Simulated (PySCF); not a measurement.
C2H3F3O. Atoms are numbered in the order given.

```xyz
9

O     -1.9796    -0.0210     0.2825
C     -0.8161     0.7336     0.4460
C      0.4186    -0.0119    -0.0343
F      0.2701    -0.3692    -1.3294
F      1.5090     0.7653     0.0542
F      0.6467    -1.1289     0.6640
H     -2.0857    -0.2112    -0.6600
H     -0.6892     0.9417     1.5188
H     -0.8345     1.7033    -0.0890
```
Charge 0, spin multiplicity 1.

The structure is a stationary point at B3LYP-D3(BJ)/def2-SVP. One conformer was computed; it need not be the lowest.

The numbers are results of PBE/def2-TZVP (PySCF), not measurements.

ESP charges are fitted to the potential on shells at 1.4 to 2.0 van der Waals radii. Atomic charges (e):

```json
[
 {"atom": "O1", "meta-Löwdin": "-0.50", "IAO": "-0.53", "ESP fit": "-0.51", "Mulliken": "-0.40", "Löwdin": "0.01"},
 {"atom": "C2", "meta-Löwdin": "-0.05", "IAO": "-0.11", "ESP fit": "-0.07", "Mulliken": "-0.08", "Löwdin": "-0.35"},
 {"atom": "C3", "meta-Löwdin": "0.73", "IAO": "0.76", "ESP fit": "0.35", "Mulliken": "___", "Löwdin": "-0.75"},
 {"atom": "F4", "meta-Löwdin": "-0.27", "IAO": "-0.28", "ESP fit": "-0.14", "Mulliken": "___", "Löwdin": "0.19"},
 {"atom": "F5", "meta-Löwdin": "-0.26", "IAO": "-0.27", "ESP fit": "-0.16", "Mulliken": "___", "Löwdin": "0.22"},
 {"atom": "F6", "meta-Löwdin": "-0.25", "IAO": "-0.26", "ESP fit": "-0.12", "Mulliken": "___", "Löwdin": "0.22"},
 {"atom": "H7", "meta-Löwdin": "0.34", "IAO": "0.36", "ESP fit": "0.40", "Mulliken": "___", "Löwdin": "0.18"},
 {"atom": "H8", "meta-Löwdin": "0.14", "IAO": "0.18", "ESP fit": "0.16", "Mulliken": "0.12", "Löwdin": "0.15"},
 {"atom": "H9", "meta-Löwdin": "0.11", "IAO": "0.14", "ESP fit": "0.09", "Mulliken": "0.11", "Löwdin": "0.13"}
]
```

Question: Fill in the missing entries. (The exact figures need the calculation; the answer reports its results.)

Answer: 
- C3, Mulliken: 0.35
- F4, Mulliken: -0.15
- F5, Mulliken: -0.13
- F6, Mulliken: -0.13
- H7, Mulliken: 0.31

Computed Mayer and Wiberg (Löwdin basis) orders of the bonds:
| bond | Mayer | Wiberg |
|---|---|---|
| O1–C2 | 1.06 | 1.66 |
| C2–C3 | 1.00 | 1.18 |
| C3–F4 | 1.14 | 1.74 |
| C3–F5 | 1.17 | 1.78 |
| C3–F6 | 1.19 | 1.80 |
| O1–H7 | 0.89 | 1.01 |
| C2–H8 | 0.94 | 0.86 |
| C2–H9 | 0.93 | 0.86 |
